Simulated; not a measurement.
Reactions of `C[Se][InH][Cl]`.

Calculated with an electronic-structure code (gas phase, PBE0-D4/def2-TZVP geometries, no zero-point term in ΔE). CCSD(T)/CBS is the MP2 limit (def2-TZVPP, def2-QZVPP) plus CCSD(T) − MP2 in def2-TZVPP, frozen cores. This one scheme is used for every species. def2 core potentials past Kr. For As, Br, Ga, In, Se outer-core shells are correlated without core-valence functions, which leaves a few kJ/mol of doubt a bond. Scalar relativity is left out up to krypton. Each species was taken in one conformer, which may not be the lowest.

```json
{"reaction": "`C[Se][InH][Cl]` + `[F][GaH2]` → `C[Se][GaH][F]` + `[Cl][InH2]`", "HF/CBS(def2) (kJ/mol)": "4", "CCSD/CBS(def2) (kJ/mol)": "6"}
{"reaction": "`C[Se][InH][Cl]` + `CO[SiH2]F` → `CO[SiH](F)[Se]C` + `[Cl][InH2]`", "HF/CBS(def2) (kJ/mol)": "58", "CCSD/CBS(def2) (kJ/mol)": "54"}
{"reaction": "`C[Se][InH][Cl]` + `[OH][Ga]([SH])[Br]` → `C[O][Ga]([SH])[Br]` + `[Cl][InH][SeH]`", "HF/CBS(def2) (kJ/mol)": "31", "CCSD/CBS(def2) (kJ/mol)": "46"}
{"reaction": "`C[Se][InH][Cl]` + NH₃ → `[NH2][InH][Cl]` + `C[SeH]`", "HF/CBS(def2) (kJ/mol)": "97", "CCSD/CBS(def2) (kJ/mol)": "99"}
{"reaction": "`C[Se][InH][Cl]` + `N[AsH2]` → `C[Se][AsH2]` + `[NH2][InH][Cl]`", "HF/CBS(def2) (kJ/mol)": "30", "CCSD/CBS(def2) (kJ/mol)": "21"}
{"reaction": "`C[Se][InH][Cl]` + `CB(C)S` → `CSB(C)C` + `[Cl][InH][SeH]`", "HF/CBS(def2) (kJ/mol)": "1", "CCSD/CBS(def2) (kJ/mol)": "3"}
{"reaction": "`C[Se][InH][Cl]` + SiH₄ → `C[Se][SiH3]` + `[Cl][InH2]`", "HF/CBS(def2) (kJ/mol)": "56", "CCSD/CBS(def2) (kJ/mol)": "58"}
{"reaction": "`C[Se][InH][Cl]` + CH₃OH → `C[O][InH][Cl]` + `C[SeH]`", "HF/CBS(def2) (kJ/mol)": "85", "CCSD/CBS(def2) (kJ/mol)": "85"}
```

(1) Give the CCSD(T)/CBS values in the same order. (Estimate.)

Largest T1 diagnostic: 0.016, for `C[O][InH][Cl]`.

Results:

(1) The calculation gave: 7, 54, 48, 100, 20, 4, 59, 84 kJ/mol.

Wall times of runs on species here (4 to 14 atoms): PBE0-D4/def2-TZVPP single point (20 runs), 0.45 to 7.5 s each on 2 to 4 threads, plus one NVIDIA H100 GPU for one of the runs; PBE0-D4/def2-TZVP vibrational analysis (19 runs), 5.5 s to 5.2 min each on 2 to 4 threads, plus one NVIDIA H100 GPU for one of the runs. They ran on various AMD EPYC, Arm Neoverse and Intel Xeon processors (where recorded). Some hosts and some GPUs were shared, so the times are rough. The program was a development build.
